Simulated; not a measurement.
## Nudged elastic band run: GeH₆O₂

Input file:

```yaml
crystal:
  periodic: [false, false, false]
  atoms:
    - { symbol: Ge, position_ang: [-0.053964, -0.392312, -0.071346] }
    - { symbol: H, position_ang: [0.262267, -0.881201, 1.356397] }
    - { symbol: H, position_ang: [1.204388, -0.152745, -0.939284] }
    - { symbol: O, position_ang: [-1.014376, 1.149717, 0.155508] }
    - { symbol: H, position_ang: [-1.470374, 1.393467, -0.671979] }
    - { symbol: H, position_ang: [-1.005716, -1.395908, -0.79115] }
    - { symbol: O, position_ang: [1.338308, 2.051254, 1.191301] }
    - { symbol: H, position_ang: [1.1547, 1.879236, 2.13402] }
    - { symbol: H, position_ang: [0.426766, 2.091792, 0.813434] }
basis:
  gaussian: { orbitals: def2-SVP }
hamiltonian:
  xc: pbe
neb:
  order_check: false
  images: 7
  f_tol: 0.03
  max_iterations: 60
  final_atoms:
    - { symbol: Ge, position_ang: [0.40125538, 0.10919907, -0.7075709] }
    - { symbol: H, position_ang: [-0.80234183, 1.39555179, 3.1127363] }
    - { symbol: H, position_ang: [1.27903524, 0.46344015, -1.93211544] }
    - { symbol: O, position_ang: [-1.00187963, 1.21914347, -0.87329346] }
    - { symbol: H, position_ang: [-1.63941011, 1.07906776, -0.14692702] }
    - { symbol: H, position_ang: [-0.01868689, -1.374789, -0.57764941] }
    - { symbol: O, position_ang: [1.26142196, 0.41799865, 0.85079692] }
    - { symbol: H, position_ang: [1.65654726, 1.31057382, 0.8508082] }
    - { symbol: H, position_ang: [-0.29394239, 1.12311429, 2.6001158] }
  initial_path:
    images:
      - { positions_ang: [[-0.053964, -0.392312, -0.071346], [0.262267, -0.881201, 1.356397], [1.204388, -0.152745, -0.939284], [-1.014376, 1.149717, 0.155508], [-1.470374, 1.393467, -0.671979], [-1.005716, -1.395908, -0.79115], [1.338308, 2.051254, 1.191301], [1.1547, 1.879236, 2.13402], [0.426766, 2.091792, 0.813434]] }
      - { positions_ang: [[-0.03905699, -0.28260072, -0.07216561], [0.22339293, -0.70966128, 1.46910809], [1.26245775, -0.07025264, -0.86843928], [-0.98890599, 1.2411621, 0.0086802], [-1.57060925, 1.3632361, -0.66298925], [-0.9298329, -1.34033097, -0.7719617], [1.19027247, 1.98500001, 1.08545234], [1.25956154, 1.80300667, 1.92702445], [0.43471944, 1.75374071, 1.06219177]] }
      - { positions_ang: [[-0.02414999, -0.17288944, -0.07298522], [0.18451887, -0.53812155, 1.58181917], [1.3205275, 0.01223973, -0.79759456], [-0.96343598, 1.33260721, -0.1381476], [-1.67084449, 1.33300521, -0.65399951], [-0.8539498, -1.28475394, -0.75277341], [1.04223694, 1.91874603, 0.97960368], [1.36442307, 1.72677734, 1.7200289], [0.44267288, 1.41568943, 1.31094955]] }
      - { positions_ang: [[-0.00924298, -0.06317817, -0.07380483], [0.1456448, -0.36658183, 1.69453026], [1.37859726, 0.09473209, -0.72674984], [-0.93796597, 1.42405231, -0.28497541], [-1.77107974, 1.30277431, -0.64500976], [-0.7780667, -1.22917691, -0.73358511], [0.89420141, 1.85249204, 0.87375502], [1.46928461, 1.65054801, 1.51303336], [0.45062632, 1.07763814, 1.55970732]] }
      - { positions_ang: [[0.00566402, 0.04653311, -0.07462444], [0.10677073, -0.1950421, 1.80724134], [1.43666701, 0.17722445, -0.65590512], [-0.91249595, 1.51549742, -0.43180321], [-1.87131499, 1.27254342, -0.63602002], [-0.7021836, -1.17359989, -0.71439682], [0.74616587, 1.78623806, 0.76790636], [1.57414614, 1.57431868, 1.30603781], [0.45857976, 0.73958685, 1.8084651]] }
      - { positions_ang: [[0.10456186, 0.0621996, -0.23286106], [-0.12050741, 0.20260637, 2.13361508], [1.39725907, 0.24877838, -0.9749577], [-0.93484187, 1.44140893, -0.54217577], [-1.81333877, 1.2241745, -0.51374677], [-0.53130942, -1.22389716, -0.68020997], [0.8749799, 1.44417821, 0.788629], [1.59474642, 1.50838247, 1.19223041], [0.27044922, 0.83546871, 2.00637777]] }
      - { positions_ang: [[0.2034597, 0.07786609, -0.39109767], [-0.34778555, 0.60025484, 2.45998882], [1.35785113, 0.3203323, -1.29401028], [-0.95718779, 1.36732044, -0.65254833], [-1.75536255, 1.17580559, -0.39147352], [-0.36043525, -1.27419444, -0.64602311], [1.00379392, 1.10211836, 0.80935164], [1.6153467, 1.44244625, 1.078423], [0.08231868, 0.93135057, 2.20429045]] }
      - { positions_ang: [[0.30235754, 0.09353258, -0.54933428], [-0.57506369, 0.99790332, 2.78636256], [1.31844319, 0.39188623, -1.61306286], [-0.97953371, 1.29323195, -0.7629209], [-1.69738633, 1.12743667, -0.26920027], [-0.18956107, -1.32449172, -0.61183626], [1.13260794, 0.76005851, 0.83007428], [1.63594698, 1.37651003, 0.9646156], [-0.10581185, 1.02723243, 2.40220312]] }
      - { positions_ang: [[0.40125538, 0.10919907, -0.7075709], [-0.80234183, 1.39555179, 3.1127363], [1.27903524, 0.46344015, -1.93211544], [-1.00187963, 1.21914347, -0.87329346], [-1.63941011, 1.07906776, -0.14692702], [-0.01868689, -1.374789, -0.57764941], [1.26142196, 0.41799865, 0.85079692], [1.65654726, 1.31057382, 0.8508082], [-0.29394239, 1.12311429, 2.6001158]] }
```

Command:

```bash
$ dft run input.yaml --threads 2 --pin off --max-ram 3072MiB --backend cpu --events-out ev --progress --plain --runs-dir out
```

Output, in part (warnings, iteration lines):

```
NEB end point (image 0): max|allowed force component| = 2.380e-2 eV/Å (the criterion of neb.relax_end_points is 1.000e-2)
NEB end point (image 8): max|allowed force component| = 2.221e-2 eV/Å (the criterion of neb.relax_end_points is 1.000e-2)
NEB iter   1: max|band force component| = 2.127e1 eV/Å  barrier→ = 5.4082 eV  barrier← = 5.4122 eV  Δτ_max = 0.2000 Å  (233 SCF iters)
NEB iter   2: max|band force component| = 3.162e0 eV/Å  barrier→ = 2.4772 eV  barrier← = 2.4812 eV  Δτ_max = 0.2000 Å  (231 SCF iters)
NEB iter   3: max|band force component| = 1.939e0 eV/Å  barrier→ = 2.0521 eV  barrier← = 2.0561 eV  Δτ_max = 0.2000 Å  (216 SCF iters)
NEB iter   4: max|band force component| = 9.315e-1 eV/Å  barrier→ = 1.8776 eV  barrier← = 1.8816 eV  Δτ_max = 0.2000 Å  (202 SCF iters)
NEB iter   5: max|band force component| = 9.274e-1 eV/Å  barrier→ = 1.6474 eV  barrier← = 1.6514 eV  Δτ_max = 0.2000 Å  (201 SCF iters)
NEB iter   6: max|band force component| = 2.276e0 eV/Å  barrier→ = 1.3943 eV  barrier← = 1.3982 eV  Δτ_max = 0.1003 Å  (193 SCF iters)
NEB iter   7: max|band force component| = 9.427e-1 eV/Å  barrier→ = 1.1328 eV  barrier← = 1.1367 eV  Δτ_max = 0.1961 Å  (187 SCF iters)
NEB iter   8: max|band force component| = 6.678e-1 eV/Å  barrier→ = 1.0378 eV  barrier← = 1.0417 eV  Δτ_max = 0.2000 Å  (188 SCF iters)
NEB iter   9: max|band force component| = 1.165e0 eV/Å  barrier→ = 1.0503 eV  barrier← = 1.0542 eV  Δτ_max = 0.0971 Å  (192 SCF iters)
NEB iter  10: max|band force component| = 9.012e-1 eV/Å  barrier→ = 1.0026 eV  barrier← = 1.0065 eV  CI = image 3  Δτ_max = 0.1995 Å  (189 SCF iters)
NEB iter  11: max|band force component| = 1.326e0 eV/Å  barrier→ = 1.2805 eV  barrier← = 1.2844 eV  CI = image 3  Δτ_max = 0.0999 Å  (197 SCF iters)
NEB iter  12: max|band force component| = 1.293e0 eV/Å  barrier→ = 1.3015 eV  barrier← = 1.3054 eV  CI = image 3  Δτ_max = 0.2000 Å  (190 SCF iters)
NEB iter  13: max|band force component| = 1.221e0 eV/Å  barrier→ = 1.8221 eV  barrier← = 1.8261 eV  CI = image 3  Δτ_max = 0.1030 Å  (204 SCF iters)
NEB iter  14: max|band force component| = 1.355e0 eV/Å  barrier→ = 1.9263 eV  barrier← = 1.9302 eV  CI = image 3  Δτ_max = 0.1136 Å  (190 SCF iters)
NEB iter  15: max|band force component| = 5.861e-1 eV/Å  barrier→ = 1.9819 eV  barrier← = 1.9858 eV  CI = image 3  Δτ_max = 0.1925 Å  (188 SCF iters)
NEB iter  16: max|band force component| = 3.349e-1 eV/Å  barrier→ = 1.9044 eV  barrier← = 1.9084 eV  CI = image 3  Δτ_max = 0.0968 Å  (185 SCF iters)
NEB iter  17: max|band force component| = 2.534e-1 eV/Å  barrier→ = 1.8868 eV  barrier← = 1.8908 eV  CI = image 3  Δτ_max = 0.0881 Å  (185 SCF iters)
NEB iter  18: max|band force component| = 8.743e-2 eV/Å  barrier→ = 1.8788 eV  barrier← = 1.8827 eV  CI = image 3  Δτ_max = 0.0403 Å  (186 SCF iters)
NEB iter  19: max|band force component| = 6.682e-2 eV/Å  barrier→ = 1.8776 eV  barrier← = 1.8816 eV  CI = image 3  Δτ_max = 0.0187 Å  (181 SCF iters)
NEB iter  20: max|band force component| = 7.673e-2 eV/Å  barrier→ = 1.8772 eV  barrier← = 1.8811 eV  CI = image 3  Δτ_max = 0.0332 Å  (186 SCF iters)
NEB iter  21: max|band force component| = 6.113e-2 eV/Å  barrier→ = 1.8767 eV  barrier← = 1.8806 eV  CI = image 3  Δτ_max = 0.0740 Å  (185 SCF iters)
NEB iter  22: max|band force component| = 6.396e-2 eV/Å  barrier→ = 1.8763 eV  barrier← = 1.8802 eV  CI = image 3  Δτ_max = 0.0579 Å  (179 SCF iters)
NEB iter  23: max|band force component| = 2.922e-2 eV/Å  barrier→ = 1.8760 eV  barrier← = 1.8799 eV  CI = image 3  Δτ_max = 0.0234 Å  (180 SCF iters)
NEB iter  24: max|band force component| = 3.968e-2 eV/Å  barrier→ = 1.8755 eV  barrier← = 1.8794 eV  CI = image 3  Δτ_max = 0.0117 Å  (30 SCF iters)
NEB iter  25: max|band force component| = 3.219e-2 eV/Å  barrier→ = 1.8751 eV  barrier← = 1.8790 eV  CI = image 3  Δτ_max = 0.0117 Å  (172 SCF iters)
NEB iter  26: max|band force component| = 2.864e-2 eV/Å  barrier→ = 1.8747 eV  barrier← = 1.8787 eV  CI = image 3  Δτ_max = 0.0117 Å  (171 SCF iters)
NEB iter  27: max|band force component| = 3.454e-2 eV/Å  barrier→ = 1.8744 eV  barrier← = 1.8783 eV  CI = image 3  Δτ_max = 0.0117 Å  (30 SCF iters)
NEB iter  28: max|band force component| = 3.358e-2 eV/Å  barrier→ = 1.8740 eV  barrier← = 1.8779 eV  CI = image 3  Δτ_max = 0.0234 Å  (172 SCF iters)
NEB iter  29: max|band force component| = 3.697e-2 eV/Å  barrier→ = 1.8731 eV  barrier← = 1.8770 eV  CI = image 3  Δτ_max = 0.0234 Å  (173 SCF iters)
NEB iter  30: max|band force component| = 3.927e-2 eV/Å  barrier→ = 1.8722 eV  barrier← = 1.8761 eV  CI = image 3  Δτ_max = 0.0234 Å  (174 SCF iters)
NEB iter  31: max|band force component| = 4.142e-2 eV/Å  barrier→ = 1.8710 eV  barrier← = 1.8750 eV  CI = image 3  Δτ_max = 0.0234 Å  (183 SCF iters)
NEB iter  32: max|band force component| = 4.477e-2 eV/Å  barrier→ = 1.8699 eV  barrier← = 1.8739 eV  CI = image 3  Δτ_max = 0.0234 Å  (184 SCF iters)
NEB iter  33: max|band force component| = 5.433e-2 eV/Å  barrier→ = 1.8684 eV  barrier← = 1.8723 eV  CI = image 3  Δτ_max = 0.0468 Å  (179 SCF iters)
NEB iter  34: max|band force component| = 6.087e-2 eV/Å  barrier→ = 1.8658 eV  barrier← = 1.8697 eV  CI = image 3  Δτ_max = 0.0468 Å  (179 SCF iters)
NEB iter  35: max|band force component| = 7.095e-2 eV/Å  barrier→ = 1.8617 eV  barrier← = 1.8656 eV  CI = image 3  Δτ_max = 0.0935 Å  (180 SCF iters)
NEB iter  36: max|band force component| = 6.292e-2 eV/Å  barrier→ = 1.8573 eV  barrier← = 1.8613 eV  CI = image 3  Δτ_max = 0.0922 Å  (182 SCF iters)
NEB iter  37: max|band force component| = 7.495e-2 eV/Å  barrier→ = 1.8530 eV  barrier← = 1.8570 eV  CI = image 3  Δτ_max = 0.0759 Å  (184 SCF iters)
NEB iter  38: max|band force component| = 8.378e-2 eV/Å  barrier→ = 1.8478 eV  barrier← = 1.8518 eV  CI = image 3  Δτ_max = 0.0191 Å  (186 SCF iters)
NEB iter  39: max|band force component| = 8.653e-2 eV/Å  barrier→ = 1.8455 eV  barrier← = 1.8494 eV  CI = image 3  Δτ_max = 0.0935 Å  (171 SCF iters)
NEB iter  40: max|band force component| = 9.467e-2 eV/Å  barrier→ = 1.8315 eV  barrier← = 1.8354 eV  CI = image 3  Δτ_max = 0.1868 Å  (182 SCF iters)
NEB iter  41: max|band force component| = 1.298e-1 eV/Å  barrier→ = 1.7975 eV  barrier← = 1.8014 eV  CI = image 3  Δτ_max = 0.0939 Å  (187 SCF iters)
NEB iter  42: max|band force component| = 2.015e-1 eV/Å  barrier→ = 1.7819 eV  barrier← = 1.7858 eV  CI = image 3  Δτ_max = 0.0470 Å  (184 SCF iters)
NEB iter  43: max|band force component| = 2.401e-1 eV/Å  barrier→ = 1.7727 eV  barrier← = 1.7767 eV  CI = image 3  Δτ_max = 0.0471 Å  (182 SCF iters)
NEB iter  44: max|band force component| = 2.657e-1 eV/Å  barrier→ = 1.7632 eV  barrier← = 1.7671 eV  CI = image 3  Δτ_max = 0.0943 Å  (184 SCF iters)
NEB iter  45: max|band force component| = 2.229e-1 eV/Å  barrier→ = 1.7475 eV  barrier← = 1.7515 eV  CI = image 3  Δτ_max = 0.0942 Å  (185 SCF iters)
NEB iter  46: max|band force component| = 1.941e-1 eV/Å  barrier→ = 1.7338 eV  barrier← = 1.7378 eV  CI = image 3  Δτ_max = 0.0938 Å  (186 SCF iters)
NEB iter  47: max|band force component| = 1.944e-1 eV/Å  barrier→ = 1.7154 eV  barrier← = 1.7193 eV  CI = image 3  Δτ_max = 0.0474 Å  (183 SCF iters)
NEB iter  48: max|band force component| = 1.811e-1 eV/Å  barrier→ = 1.7033 eV  barrier← = 1.7073 eV  CI = image 3  Δτ_max = 0.0473 Å  (184 SCF iters)
NEB iter  49: max|band force component| = 1.396e-1 eV/Å  barrier→ = 1.6931 eV  barrier← = 1.6970 eV  CI = image 3  Δτ_max = 0.0471 Å  (184 SCF iters)
NEB iter  50: max|band force component| = 1.510e-1 eV/Å  barrier→ = 1.6834 eV  barrier← = 1.6873 eV  CI = image 3  Δτ_max = 0.0471 Å  (183 SCF iters)
NEB iter  51: max|band force component| = 1.549e-1 eV/Å  barrier→ = 1.6740 eV  barrier← = 1.6780 eV  CI = image 3  Δτ_max = 0.0945 Å  (180 SCF iters)
NEB iter  52: max|band force component| = 1.586e-1 eV/Å  barrier→ = 1.6576 eV  barrier← = 1.6615 eV  CI = image 3  Δτ_max = 0.0944 Å  (182 SCF iters)
NEB iter  53: max|band force component| = 1.517e-1 eV/Å  barrier→ = 1.6444 eV  barrier← = 1.6483 eV  CI = image 3  Δτ_max = 0.1887 Å  (181 SCF iters)
NEB iter  54: max|band force component| = 2.047e-1 eV/Å  barrier→ = 1.6333 eV  barrier← = 1.6372 eV  CI = image 3  Δτ_max = 0.0952 Å  (187 SCF iters)
NEB iter  55: max|band force component| = 2.228e-1 eV/Å  barrier→ = 1.6236 eV  barrier← = 1.6275 eV  CI = image 3  Δτ_max = 0.0948 Å  (182 SCF iters)
NEB iter  56: max|band force component| = 2.221e-1 eV/Å  barrier→ = 1.6230 eV  barrier← = 1.6270 eV  CI = image 3  Δτ_max = 0.0935 Å  (186 SCF iters)
NEB iter  57: max|band force component| = 1.518e-1 eV/Å  barrier→ = 1.6211 eV  barrier← = 1.6251 eV  CI = image 3  Δτ_max = 0.1863 Å  (183 SCF iters)
NEB iter  58: max|band force component| = 1.183e-1 eV/Å  barrier→ = 1.6177 eV  barrier← = 1.6216 eV  CI = image 3  Δτ_max = 0.1854 Å  (189 SCF iters)
NEB iter  59: max|band force component| = 6.588e-1 eV/Å  barrier→ = 1.6173 eV  barrier← = 1.6212 eV  CI = image 3  Δτ_max = 0.0898 Å  (186 SCF iters)
NEB iter  60: max|band force component| = 3.236e-1 eV/Å  barrier→ = 1.6165 eV  barrier← = 1.6204 eV  CI = image 3  Δτ_max = 0.1200 Å  (174 SCF iters)
Error: NEB band did not converge after 60 iterations: max|band force component| = 3.24e-1 eV/Å (threshold 3.0e-2), which iteration 26 met ahead of a move of the climbing image (`neb.f_tol`); raise `neb.max_iterations` in a new run, which can start from the last band evaluated (`neb.initial_path`, …
```

The run ended unconverged. The band force fell under the threshold earlier too, but the program's further tests of the path sent the band on. The band didn't meet its force threshold, so its energies are provisional: the largest band force was still 0.32 eV/Å, and over the last iterations the top stayed at 1.62 eV. Neighbouring images lie up to 2.6 Å apart, so the band is torn or far too coarse. The orbitals stay closed-shell, which can raise the energy where a bond breaks towards radicals; this wasn't checked here.

Final band (atoms are numbered from 1 in the order of the input):

| image | path coordinate (Å) | energy (eV) | Ge1–H2 (Å) | O7–H9 (Å) | Ge1–O7 (Å) |
| --- | --- | --- | --- | --- | --- |
| 0 | 0.00 | 0.00 | 1.54 | 0.99 | 3.08 |
| 1 | 2.61 | 0.30 | 1.55 | 0.98 | 3.14 |
| 2 | 5.22 | 0.10 | 1.55 | 0.97 | 3.31 |
| 3 | 7.82 | 1.62 | 1.90 | 1.19 | 2.06 |
| 4 | 9.43 | 0.06 | 3.20 | 2.27 | 1.81 |
| 5 | 11.03 | 0.00 | 4.35 | 2.43 | 1.80 |
| 6 | 12.63 | 0.00 | 4.77 | 2.40 | 1.80 |
| 7 | 14.24 | 0.00 | 4.68 | 2.40 | 1.80 |
| 8 | 15.84 | 0.00 | 4.21 | 2.44 | 1.81 |

Time of the run: 8.1 min on 2 threads of Arm Neoverse V1, on a shared host, peak memory 0.11 GiB.
